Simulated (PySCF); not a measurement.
# NMR parameters of PtCp(SMe)(PH3)

PtCp(SMe)(PH3), C6H11PPtS, point group C1.

Geometry (Å), atoms numbered from 1 in this order:
```xyz
20

Pt   -0.232   -0.421   -0.045
C     1.024    0.436    1.785
C     1.101   -1.012    1.778
C    -0.184   -1.526    2.039
C    -1.082   -0.409    2.071
C    -0.308    0.805    2.023
H     1.867    1.110    1.641
H     2.012   -1.592    1.636
H    -0.461   -2.576    2.116
H    -2.153   -0.465    2.264
H    -0.701    1.818    2.083
S     1.170   -0.500   -1.918
C     1.480    1.256   -2.264
H     0.550    1.804   -2.483
H     2.129    1.305   -3.152
H     1.991    1.751   -1.425
P    -1.735   -0.439   -1.643
H    -3.114   -0.356   -1.291
H    -1.792   -1.567   -2.498
H    -1.698    0.593   -2.616
```

GIAO calculations in PySCF 2.14.0 with density-fitted response routines on the PBE0-D3(BJ)/def2-SVP structure: isolated species, scalar relativity only through the core potential, equivalent atoms averaged; basis pcSseg-1 (def2-TZVP on Pt).

Question: Give the isotropic shieldings (ppm) with B3LYP, PBE0.

Answer: 
```
             atoms                             environment  B3LYP   PBE0
               S12                  sulfur bonded to C, Pt    722    764
               P17            phosphorus bonded to Pt, 3 H  417.3  440.2
    C2/C3/C4/C5/C6             carbon bonded to 2 C, Pt, H   83.4   88.9
               C13                 carbon bonded to S, 3 H  155.1  161.6
  H7/H8/H9/H10/H11  hydrogen on a carbon bonded to 2 C, Pt  25.95  25.76
       H18/H19/H20   hydrogen on a phosphorus bonded to Pt  26.51  26.40
       H14/H15/H16        hydrogen on a carbon bonded to S  29.68  29.61
HOMO–LUMO gap (eV)                                       –   3.87   4.26
```

Question: And the chemical shifts, against references computed in the same way?

Answer: 
```tsv
atoms	nucleus, reference	B3LYP	PBE0
S12	33S, CS2	-236	-268
P17	31P, H3PO4	-119.9	-130.0
C2/C3/C4/C5/C6	13C, TMS	95.9	95.5
C13	13C, TMS	24.1	22.8
H7/H8/H9/H10/H11	1H, TMS	5.43	5.51
H18/H19/H20	1H, TMS	4.87	4.87
H14/H15/H16	1H, TMS	1.70	1.66
```

Question: Which part of the shielding of S12 depends on the functional?

Answer: Diamagnetic: B3LYP 1059, PBE0 1058 ppm; paramagnetic: B3LYP -337, PBE0 -294 ppm. The diamagnetic part, set mainly by inner electrons, hardly moves; the paramagnetic part goes with low-lying magnetically allowed excitations and carries the spread.

Pt is described by an effective core potential, so it has no shielding of its own here; spin–orbit effects on the atoms bonded to it, which can be large, are absent, and the values of these neighbours are rough. Experimental scales use liquid or dissolved standards, which lie at an offset from isolated H3PO4.

Wall-clock times with 20 atoms in the input: B3LYP/pcSseg-1 Pt:def2-TZVP NMR shielding, 75 s; PBE0/pcSseg-1 Pt:def2-TZVP NMR shielding, 1.7 min. They ran on one thread of Arm Neoverse V1. Each time covers all that its run computed. The hosts were shared, so the times are rough.
